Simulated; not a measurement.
Species: Am II. Configuration: [Rn] 5f6.5 7s1.5 (fractional occupations, a model configuration). All-electron calculation, Dirac Kohn-Sham, PBE, spin-unpolarised, spherical densities, finite nucleus; open shells are shared between the two j in proportion to 2j + 1; Fermi nuclear charge, rms radius 5.9048 fm. Program: a radial shooting solver on a logarithmic mesh with Libxc functionals.

Normalised radial functions P(r) = r R(r) (large component), r in bohr:

r           6p1/2    7s1/2
0.001609   0.0200   0.0334
0.002579   0.0314   0.0414
0.004168   0.0506   0.0469
0.006682   0.0811   0.0439
0.0108     0.1255   0.0238
0.01731    0.1708  -0.0175
0.02798    0.1711  -0.0632
0.04486    0.0455  -0.0546
0.07249   -0.1910   0.0461
0.1162    -0.1904   0.0893
0.1878     0.2470  -0.0844
0.3011     0.1823  -0.0706
0.4827    -0.4874   0.1910
0.7801     0.0462  -0.0891
1.251      0.9292  -0.2709
2.021      0.6316   0.2808
3.24       0.1329   0.6149
5.237      0.0067   0.3301
8.396      0.0000   0.0507

6p1/2: eigenvalue -39.314 eV, 4 radial nodes at r = 0.0495, 0.147, 0.340, 0.765 bohr, <r> = 1.54 bohr, 90 % of the charge inside 2.23 bohr. 7s1/2: eigenvalue -9.689 eV, 6 radial nodes at r = 0.0145, 0.0602, 0.155, 0.338, 0.713, 1.65 bohr, <r> = 3.63 bohr, 90 % of the charge inside 5.23 bohr.

Run time: the calculation behind this took 0.24 s of wall time on one thread (processor not recorded).
